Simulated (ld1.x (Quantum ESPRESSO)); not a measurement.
**copper (Cu): excitation energies, all-electron against TM**

ld1.x (Quantum ESPRESSO) 7.5 input, shortened:

```
&input
   title='Cu', zed=29., rel=1, dft='PBESOL', iswitch=3,
   config='[Ar] 3d10 4s1 4p0'
 /
 &inputp
   pseudotype=2, tm=.true., lloc=1,
   nlcc=.true., new_core_ps=.true.
 /
3
3S  1  0   2.00   0.00  0.30  0.30  0.0
3D  3  2  10.00   0.00  1.55  1.55  0.0
3P  2  1   6.00   0.00  0.95  0.95  0.0
 &test
   configts(1)='3s2 3p6 3d10 4s1 4p0'
 /
```

Occupied shells without a wave of their own: 4s. They enter only through the test configuration that unscreens the potential, and ld1.x also counts them in the model core charge.

Energies are relative to the spin-unpolarised reference configuration 3s2 3p6 3d10 4s1 4p0; without spin polarisation the order of configurations can differ from experiment. Not all tests gave a result: 1 of 7 tests not solved or not reliable. Left out of the table: 3s2 3p6 3d9 4s1 4p0 (solver errors, printed error -4543 eV).

ld1.x takes every shell without a wave as core, so the model core holds the 4s electrons as well and exchange and correlation see them twice. This cancels in the reference configuration, but the file is broken for other ones, and its errors say nothing about a proper core correction.

```
 valence configuration  charge  ΔE all-electron (eV)  error AE − PS (meV)
  3s2 3p6 3d10 4s0 4p0      +1                 8.103                 -192
   3s2 3p6 3d9 4s0 4p0      +2                29.416                 -442
   3s2 3p6 3d8 4s0 4p0      +3                68.408                 -658
3s2 3p6 3d10 4s0.5 4p0    +0.5                 3.154                  -52
  3s2 3p6 3d10 4s0 4p1       0                 4.170                  -61
  3s2 3p5 3d10 4s1 4p0      +1                79.400                 -261
```

Levels in the configuration 3s2 3p6 3d8 4s0 4p0:

| level | all-electron (eV) | pseudo (eV) |
| --- | --- | --- |
| 3s | -160.341 | -160.652 |
| 3p | -117.616 | -117.956 |
| 3d | -48.881 | -49.014 |

A Bessel basis up to 400 Ry misses an occupied level by 6.95 Ry, so cutoffs and ghosts were not judged.

The calculation behind this needed 18 s of wall time on one thread (processor not recorded).
